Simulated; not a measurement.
Valence configurations of Th II (all share [Rn]). Method: scalar-relativistic Kohn-Sham, PBEsol, spin-unpolarised, spherical densities, finite nucleus; Fermi nuclear charge, rms radius 5.7848 fm; computed with a radial shooting solver on a logarithmic mesh with Libxc functionals. Energies are relative to 6d1 7s2; eigenvalues in eV.

5f1 7s2: E (eV) -0.725; e(5f) -8.290; e(7s) -9.577
5f0.5 6d1 7s1.5: E (eV) -0.165; e(5f) -9.047; e(6d) -8.618; e(7s) -9.547
6d1 7s2: E (eV) 0.000; e(6d) -9.564; e(7s) -10.135
5f1 6d1 7s1: E (eV) 0.414; e(5f) -7.078; e(6d) -7.725; e(7s) -8.957
6d2 7s1: E (eV) 0.688; e(6d) -8.687; e(7s) -9.495
6d1 7s1.5 7p0.5: E (eV) 2.127; e(6d) -10.042; e(7p) -6.234; e(7s) -10.505
7s2 7p1: E (eV) 4.058; e(7p) -6.927; e(7s) -11.465
6d1 7s1 7p1: E (eV) 4.271; e(6d) -10.503; e(7p) -6.547; e(7s) -10.852
6d2 7p1: E (eV) 4.740; e(6d) -9.638; e(7p) -6.157
6d1 7p2: E (eV) 8.611; e(6d) -11.371; e(7p) -7.102

NIST lists [Rn] 6d1 7s2 as the ground configuration; this level of theory puts 5f1 7s2 lower, by 0.725 eV. The energies are those of spherical spin-averaged densities, not of single terms.

Timing: 10 timed runs behind this took 0.22 to 0.25 s of wall time each (median 0.23 s), on one thread of Arm Neoverse N1. The hosts were shared with other jobs, which can slow a run.
